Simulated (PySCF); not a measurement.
C$_{3}$H$_{9}$BO$_{3}$, triplet, at a GFN2-xTB geometry (a higher spin typed on purpose: for a closed-shell molecule this is an excited state); PySCF with BLYP/3-21G.

This input is right and runs as meant.

Here is a job for PySCF.
```python
from pyscf import gto, scf, dft

mol = gto.M(
    atom='''
B    -0.500376    0.355135    0.528565
O     0.888258    0.876562    0.248112
C     1.085730    2.228268    0.076857
H     0.860408    2.791755    0.992717
H     2.125978    2.387370   -0.222671
H     0.432593    2.615070   -0.718029
O    -0.439314   -0.972391    1.104541
C     0.712669   -1.725330    0.933428
H     1.588288   -1.158056    1.277037
H     0.604192   -2.658980    1.489942
H     0.892838   -1.952870   -0.130689
O    -0.996761    0.327107   -0.910423
C    -1.146723   -0.856825   -1.590462
H    -0.167502   -1.314797   -1.820193
H    -1.735586   -1.585547   -1.019734
H    -1.626859   -0.626517   -2.547978
''',
    basis='3-21g',
    charge=0,
    spin=2,
    verbose=4,
)

mf = dft.UKS(mol)
mf.xc = 'blyp'
mf.kernel()
```

It converges to -368.02374 Eh.

Edit:
```diff
     basis='3-21g',
-    charge=0,
+    charge=1,
     spin=2,
```

### Question
What happens when this is run?

### Answer
The charge was typed as 1. The program stops before any SCF cycle: `RuntimeError: Electron number 55 and spin 2 are not consistent`.

Edit:
```diff
 mf.xc = 'blyp'
+mf.max_cycle = 4
 mf.kernel()
```

### Question
What happens when this is run?

### Answer
max_cycle is too small for the SCF. The run doesn't converge: `SCF not converged.`.

Edit:
```diff
     atom='''
-B    -0.500376    0.355135    0.528565
-O     0.888258    0.876562    0.248112
-C     1.085730    2.228268    0.076857
-H     0.860408    2.791755    0.992717
-H     2.125978    2.387370   -0.222671
-H     0.432593    2.615070   -0.718029
-O    -0.439314   -0.972391    1.104541
-C     0.712669   -1.725330    0.933428
-H     1.588288   -1.158056    1.277037
-H     0.604192   -2.658980    1.489942
-H     0.892838   -1.952870   -0.130689
-O    -0.996761    0.327107   -0.910423
-C    -1.146723   -0.856825   -1.590462
-H    -0.167502   -1.314797   -1.820193
-H    -1.735586   -1.585547   -1.019734
-H    -1.626859   -0.626517   -2.547978
+B    -0.94557347    0.67110878    0.99884390
+O     1.67856410    1.65646285    0.46886333
+C     2.05173229    4.21081574    0.14523792
+H     1.62593589    5.27565141    1.87596385
+H     4.01751681    4.51147550   -0.42078645
+H     0.81748142    4.94176625   -1.35687733
+O    -0.83018237   -1.83755355    2.08727917
+C     1.34674993   -3.26040153    1.76392316
+H     3.00142967   -2.18840879    2.41325052
+H     1.14175795   -5.02474357    2.81558283
+H     1.68721893   -3.69038938   -0.24696676
+O    -1.88360473    0.61814177   -1.72045003
+C    -2.16699169   -1.61916472   -3.00553793
+H    -0.31653228   -2.48460624   -3.43966681
+H    -3.27978275   -2.99624970   -1.92701789
+H    -3.07431731   -1.18394541   -4.81497976
 ''',
```

### Question
What does the program do after this edit?

### Answer
Coordinates in bohr were typed where the program reads ångström. The run doesn't converge: `SCF not converged.`.

Edit:
```diff
 mf.xc = 'blyp'
+mf.grids.level = 0
 mf.kernel()
```

### Question
Predict the outcome of the edited job.

### Answer
grids.level = 0 is too coarse. The run ends without an error, but with the wrong result: -367.96642 Eh against -368.02374 Eh for the correct input (35.96 kcal/mol). Signs: electrons on the grid 56.011 in place of 56.000.

Edit:
```diff
     spin=2,
+    max_memory=4,
 )
```

### Question
What happens when this is run?

### Answer
max_memory was typed in GB, but PySCF reads MB. The program accepts it and gives the same energy as the correct input, -368.02374 Eh, so here the slip does no harm.
